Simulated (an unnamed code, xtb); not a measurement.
Final energies of C5H10S, multiplicity 1 in kcal/mol relative to the start "C[C@@H]1SC1(C)C", each level at its own relaxed geometry (xtb for GFN2-xTB, else the unnamed code in def2-TZVP; the unnamed code runs restricted). Saddle points were followed down their imaginary modes. A star marks a level that ends at another structure (bonds, symmetry or shape) than PBE0-D3(BJ). These are local relaxations, not a global search.

Each isomer stands in the conformation that its start led to.

The structure taken as zero, at PBE0-D3(BJ)/def2-TZVP:

```xyz
16

S      0.4147    -0.2925     1.9237
C     -1.2755     1.3890     0.4121
C     -1.1120    -1.0082    -0.3618
C      1.0239     0.2880     0.3142
C     -0.4507     0.1291     0.3701
C      1.9199    -0.6018    -0.4955
H     -1.4830     1.7355    -0.6063
H     -2.2328     1.2097     0.9064
H     -0.7556     2.1806     0.9525
H     -2.0908    -1.2172     0.0750
H     -1.2659    -0.7390    -1.4126
H     -0.5240    -1.9228    -0.3176
H      1.3572     1.3230     0.3568
H      2.9460    -0.5420    -0.1278
H      1.9200    -0.2869    -1.5443
H      1.6087    -1.6445    -0.4451
```
Charge 0, spin multiplicity 1.

| start | ends at PBE0-D3(BJ) as | GFN2-xTB | PBE0-D3(BJ) |
|---|---|---|---|
| C=C(S)CCC | same bonds (C1) | 13.7 | 9.1 |
| CC1(C)CCS1 | same bonds (C1) | -0.2 | 3.2 |
| C=C(C)SCC | same bonds (C1) | 16.6 | 10.4 |
| CC[C@@H]1S[C@H]1C | same bonds (C1) | 2.1 | 1.7 |
| C[C]SCCC | same bonds (C1) | 56.9 | 52.0 |
| C[C@@H]1SC1(C)C | same bonds (C1) | 0.0 | 0.0 |
| [CH]C(C)(C)CS | CC1(CS)CC1 (C1) | 11.9* | 12.1 |
| CC1(S)CCC1 | same bonds (C1) | 3.2 | 10.6 |

* [CH]C(C)(C)CS, GFN2-xTB: CC1(CS)CC1 (C1); against PBE0-D3(BJ): another conformation, C–C–C–S torsions 35/36/180° against 63/84/152°.
